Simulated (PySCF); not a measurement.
# Inner-shell spinors of the heavy atoms in `COCC(=O)Br`, C₃H₅BrO₂

Geometry:
```tsv
atom	x (Å)	y (Å)	z (Å)
C1	1.541	-0.303	0.397
O2	0.379	-1.052	0.151
C3	-0.604	-0.390	-0.545
C4	-1.350	0.635	0.288
O5	-1.160	0.936	1.410
Br6	-2.775	1.483	-0.786
H7	2.265	-0.975	0.874
H8	1.979	0.080	-0.545
H9	1.349	0.546	1.074
H10	-0.234	0.138	-1.448
H11	-1.353	-1.122	-0.890
```

[PySCF integrals, density fitting: core levels; PBE0/pcJ-1 (dyall-v2z on Br), no solvent, finite nuclei, structure from PBE0-D3(BJ)/def2-SVP]

Spinor energies are not binding energies: they lack relaxation and carry the functional's self-interaction error, while the splittings of deep shells compare well with spectra.

Task: List the spinor energies −ε of Br6 between 25 eV and 9 keV with their spin–orbit splittings (two-component X2C with spin–orbit coupling (screened-nuclear two-electron part)).

Result: 
```tsv
shell	−ε (eV)	splitting (eV)
2s	1754.1	
2p1/2	1577.7	47.35
2p3/2	1530.4	
3s	247.11	
3p1/2	185.40	6.94
3p3/2	178.46	
3d3/2	71.47	1.09
3d5/2	70.39
```

Task: What binding energies does ΔSCF with one localised hole give?

Result: 
| atom | line | binding energy (eV) | −ε less binding energy (eV) | partner line (eV) |
| --- | --- | --- | --- | --- |
| Br6 | 3d5/2 | 75.83 | -5.44 | 3d3/2 76.91 |

−ε falls short of the binding energy where the functional's self-interaction lifts the orbital by more than relaxation lowers the ion. The partner line adds the orbital splitting. Absolute values are off by a few eV, shifts between compounds are better.

Timing: the PySCF run behind this (11 atoms in its input) took 3 min of wall time on one thread of Arm Neoverse V1, with a peak memory of 1.4 GiB. The host was shared, so the time is rough.
